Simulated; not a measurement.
The nuclear charge of the californium ion Cf2+ is varied continuously with 96 electrons held in [Rn] 5f10. Calculated with a radial shooting solver on a logarithmic mesh with Libxc functionals: Dirac Kohn-Sham, PBE, spin-unpolarised, spherical densities, finite nucleus; open shells fill j = l - 1/2 first; Fermi nuclear charge, rms radius 5.84 fm (estimated from 0.836 A^(1/3) + 0.57 fm). By the Hellmann-Feynman theorem dE/dZ = E(electron-nucleus)/Z, the electronic potential at the nucleus (averaged over a nucleus of fixed radius).

Z,E (hartree),E(electron-nucleus)/Z (hartree),HOMO,e(HOMO) (eV),<r> HOMO (bohr)
97,-32198.6923,-867.898,5f7/2,-4.870,1.385
97.1,-32285.5655,-869.566,5f7/2,-5.923,1.359
97.2,-32372.6056,-871.236,5f7/2,-7.028,1.336
97.3,-32459.8128,-872.908,5f7/2,-8.180,1.316
97.4,-32547.1872,-874.581,5f7/2,-9.373,1.297
97.5,-32634.7290,-876.256,5f7/2,-10.604,1.281
97.6,-32722.4385,-877.934,5f7/2,-11.871,1.265
97.7,-32810.3158,-879.613,5f7/2,-13.172,1.250
97.8,-32898.3613,-881.296,5f7/2,-14.504,1.236
97.9,-32986.5750,-882.980,5f7/2,-15.866,1.223
98,-33074.9574,-884.667,5f7/2,-17.257,1.211
98.1,-33163.5086,-886.357,5f7/2,-18.675,1.199
98.2,-33252.2288,-888.049,5f7/2,-20.120,1.188
98.3,-33341.1184,-889.744,5f7/2,-21.590,1.177
98.4,-33430.1777,-891.441,5f7/2,-23.085,1.167
98.5,-33519.4068,-893.142,5f7/2,-24.605,1.157
98.6,-33608.8061,-894.845,5f7/2,-26.148,1.147
98.7,-33698.3758,-896.551,5f7/2,-27.714,1.138
98.8,-33788.1163,-898.259,5f7/2,-29.302,1.129
98.9,-33878.0278,-899.971,5f7/2,-30.912,1.121
99,-33968.1106,-901.686,5f7/2,-32.544,1.112

The central difference of E at Z = 98 is -884.668 hartree, to compare with the third column; the second derivative is -16.9 hartree.

Cost: 21 timed runs behind this took 0.15 to 0.18 s of wall time each (median 0.16 s), on one thread (processor not recorded).
